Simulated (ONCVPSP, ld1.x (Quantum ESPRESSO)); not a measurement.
## Hardness and transferability of assorted potentials

Generated with ld1.x 7.5 (TM, RRKJ, ultrasoft, PAW), atompaw 4.2 or ONCVPSP 4.0.1. The cutoff is in Ry: for ld1.x and atompaw files where the sum of valence levels is converged to 10 mRy in a Bessel basis, for ONCV files where the hardest occupied wave has 1 mHa per electron of residual kinetic energy. The error is the largest all-electron minus pseudo excitation energy over each file’s own test configurations (ionisations up to +4, promotions, holes and added fractions of an electron), all of which were solved. The labels leave out finer settings (local radius, basis sizes, second energies), which also bear on the numbers. Spin-polarised tests are not counted. The rows are a selection from randomly drawn settings: files with unsolved tests, undetermined cutoffs or missed reference levels are left out.

A true bound ghost makes a file unfit for plane-wave use even where its test errors are small: the radial tests pick states by their node count and pass the ghost by.

```tsv
element	potential	cutoff (Ry)	largest error (meV)	bound ghosts
P	ONCV, PBEsol, scalar-relativistic, rc 0.70/0.95 (sp), local smoothed, core correction no, reference 2s2 2p6 3s2 3p2.5, qcut 15.5/17.5, projectors 2/2	214	+1.5	none
As	ONCV, PW91, scalar-relativistic, rc 1.05/1.05/1.05 (spd), local smoothed, core correction yes, reference 3s2 3p6 3d10 4s2 4p3, qcut 8.7/15.4/12.7, projectors 3/2/2	149	-225	s
Tc	ONCV, LDA (Perdew-Wang 92), scalar-relativistic, rc 1.80/2.10/2.30 (spd), local smoothed, core correction yes, reference 4s2 4p6 4d5 5s1.5 5p0.5, qcut 7/5.3/6.2, projectors 2/2/1	32	-7.0	none
Ce	TM, BP86, non-relativistic, rc 3.85/3.70/2.40 (spd), local smoothed, core correction yes, reference 5d1 6s2 6p0	10	-123	none
Tb	ONCV, LDA (Perdew-Wang 92), scalar-relativistic, rc 2.45/2.75/2.85 (spd), local smoothed, core correction yes, reference 5s2 5p6 5d1 6s1.5 6p0.5, qcut 4.4/5.4/4.9, projectors 2/2/1	16	-773	none
Po	TM semilocal, LDA (PZ), scalar-relativistic, rc 1.75/2.30/1.75 (spd), local d, core correction yes, reference 6s2 6p2	30	-179	none
Md	TM, PBE, fully relativistic, rc 3.05/3.45/2.75 (spd), local s, core correction yes, reference 6d1 7s1.5 7p0.5	12	-71	none
```

Q: Fill in the row for P: ONCV, PBEsol, scalar-relativistic, rc 1.50/1.75 (sp), local smoothed, core correction yes, reference 3s2 3p2.75, qcut 5.3/4.4, projectors 2/2.

A: cutoff 21 Ry, largest error +5.5 meV, bound ghosts: none.

Q: Fill in the row for C: TM semilocal, revPBE, non-relativistic, rc 1.10/2.72 (sp), local s, core correction no, reference 2s2 2p2.

A: cutoff 35 Ry, largest error +1525 meV, bound ghosts: none.

Time and hardware: 9 timed runs behind this took 1.9 to 5.3 s of wall time each (median 3.3 s), on one thread (processor not recorded).
